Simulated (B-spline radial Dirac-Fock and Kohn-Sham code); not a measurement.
# Run log: Rn

ΔSCF core binding energies without Breit or QED terms, calculated with a B-spline atomic structure program. Keys: rel is the Hamiltonian (dirac, or spin-free x2c and nr, where L3 and M5 stand for the whole 2p and 3d shells), method is hf or an exchange,correlation pair (spin-unpolarised, also for the hole states), nuc the nuclear model, radius_factor scales its radius, rmax is the box in bohr, h the logarithmic mesh step, order the B-spline order, points the quadrature points per cell, c_factor scales the speed of light, and damp, ndamp, maxit and tol steer the iteration. The run stops when the commutator error falls below 10·tol·max(1, Z/10), or the numerical noise floor, and the energy has settled to about 1e-8 Ha; the virial ratio is −V/T.

Input (task.json):

```json
{"items": [{"Z": 86, "q": 0, "cfg": [[1, 0, 2], [2, 0, 2], [2, 1, 6], [3, 0, 2], [3, 1, 6], [3, 2, 10], [4, 0, 2], [4, 1, 6], [4, 2, 10], [4, 3, 14], [5, 0, 2], [5, 1, 6], [5, 2, 10], [6, 0, 2], [6, 1, 6]], "A": 222, "rrms": 5.6915, "do": "settings", "holes": ["K", "L3", "M5"],
  "settings": [{"rel": "dirac", "method": "hf", "nuc": "fermi", "radius_factor": 1.0, "rmax": 45.0, "h": 0.3, "order": 8, "points": 10, "c_factor": 1.0, "maxit": 60, "damp": 0.5, "ndamp": 3, "tol": 1e-08}]}]}
```

Command: `python xray2_run.py task.json out`

Ground-state iterations:

```
iter   energy (Ha)        error
   1   -23600.75132217  2.60e+00
   2   -23601.60884086  1.76e-01
   3   -23601.86760023  4.38e-02
   4   -23601.87246457  1.90e-02
   5   -23601.87320810  2.47e-03
   6   -23601.87327922  1.11e-03
   7   -23601.87329354  2.34e-04
   8   -23601.87329572  4.70e-05
   9   -23601.87329584  1.17e-05
  10   -23601.87329585  1.56e-06
  11   -23601.87329585  9.34e-08
```

The ground state converged in 11 iterations, with total energy -23601.87330 Ha, virial ratio 1.84456 and highest orbital energy -10.45 eV. ΔSCF binding energies: K (1s) 98979.7 eV, L3 (2p3/2) 14663.6 eV, M5 (3d5/2) 2896.9 eV.
